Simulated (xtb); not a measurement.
The xtb input:
```
$ xtb mol.xyz --gfn 1 --chrg 1 --uhf 1 --json

# file mol.xyz
4

O     -0.69359983    -1.24003080    -0.04613286
S     -0.00000000    -0.00000000     0.00000000
O     -0.72704062     1.22159440    -0.00209731
O      1.42064045     0.01843640     0.04823017
```

**Question.** What does this run give for the Mulliken partial charges in atom order, total energy?

**Answer.** 
```json
{
  "partial_charges_in_atom_order": "O1 0.10, S2 0.69, O3 0.10, O4 0.10",
  "total_energy": "-16.8680 Eh"
}
```
